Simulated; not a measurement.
Q: Coulomb parameter of the 5f shell of the uranium ion U+ in the model configuration [Rn] 5f4 7s1, as a second difference U = [E(n + 0.25) + E(n - 0.25) - 2 E(n)] / (0.25)^2 with all orbitals relaxed. "Bare": the charge of the atom changes with n. "Screened": the 7s shell takes up the change at fixed total charge, which measures U(5f,5f) + U(7s,7s) - 2 U(5f,7s). Method: scalar-relativistic Kohn-Sham, SCAN, spin-unpolarised, spherical densities, finite nucleus; meta-GGA in the generalised Kohn-Sham scheme; Fermi nuclear charge, rms radius 5.8571 fm; computed with a radial shooting solver on a logarithmic mesh with Libxc functionals. Estimate both.

A: U(bare) = 9.880 eV, U(screened by 7s) = 1.948 eV, against the Slater integral F0(5f,5f) = 15.917 eV with frozen orbitals.

Time and hardware: 5 timed runs behind this took 0.17 to 0.19 s of wall time each (median 0.18 s), on one thread (processor not recorded).
